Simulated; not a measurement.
Consider the ligand exchange at the Si–C bond: `[SiH3]C#CS[SiH3]` + `[NH2][AlH][Cl]` → `[SiH3][NH][AlH][Cl]` + `C#CS[SiH3]`.

Computed with an electronic-structure code on PBE0-D4/def2-TZVP structures; ΔE is electronic, products minus reactants. CBS: MP2 limit from def2 TZ/QZ plus the TZ coupled-cluster correction, frozen cores. Each species was taken in one conformer, which may not be the lowest.

| level | ΔE (kJ/mol) |
| --- | --- |
| SCS-MP2/def2-TZVPP | -7.9 |
| CCSD/def2-TZVPP | -10.0 |
| SCS-MP2/def2-QZVPP | -8.2 |
| MP2/CBS(def2) | -6.8 |

Q: What does CCSD(T)/CBS give? (Estimate.)

A: Computed: -8.7 kJ/mol. The listed levels differ from it by 0.8, -1.3, 0.5, 1.9 kJ/mol.

Largest T1 diagnostic among the species: 0.013.

In def2-TZVPP, CCSD(T) changes the Hartree–Fock value by +3.6 kJ/mol (the triples alone add +1.5 kJ/mol) and MP2 changes it by +5.5 kJ/mol. From PBE to PBE0 (25 % exact exchange), in def2-TZVPP and without D4, ΔE moves by −4.2 kJ/mol. The D4 term adds −3.2 kJ/mol with B3LYP and −1.5 kJ/mol with PBE0; it sums over pairs of atoms, weighted by their polarisabilities, and B3LYP, whose exchange is more repulsive, gets the larger term.

B3LYP here is the variant with VWN-RPA as its local correlation; programs differ in this.

CCSD(T)/CBS has its own doubt, a few kJ/mol and more with outer-core shells, so smaller differences from it don't rank the levels.

Wall times of runs on species here (6 to 11 atoms): PBE0-D4/def2-TZVPP single point (4 runs), 1.1 to 5.5 s each on 2 to 4 threads; PBE0-D4/def2-TZVP vibrational analysis (3 runs), 23 s to 3.2 min each on 2 threads. They ran on Arm Neoverse V1 or Arm Neoverse V2 (where recorded). Some hosts were shared with other jobs. The program was a development build.
